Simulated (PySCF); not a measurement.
Correlation energy of Rb (rubidium, neutral)

[Kr] 5p1, 2P determinant (an excited configuration). Calculation: PySCF 2.14, in aug-cc-pwCVTZ-X2C with one added diffuse shell each of s, p, d, f type (11s10p8d4f, 109 functions); scalar relativity by spin-free X2C-1e. Frozen: [Ar] 3d10; 9 electrons correlated.

| level | correlation energy (mhartree) |
| --- | --- |
| CCSD | -176.52 |
| (T) | -4.36 |
| CCSD(T) | -180.88 |

Diagnostics: T1 = 0.015, D1 = 0.0635, largest double amplitude 0.022.

Task: Is a single reference adequate?

Result: Yes, within this model without spin-orbit coupling: T1 lies below 0.03 and no double amplitude reaches 0.07.
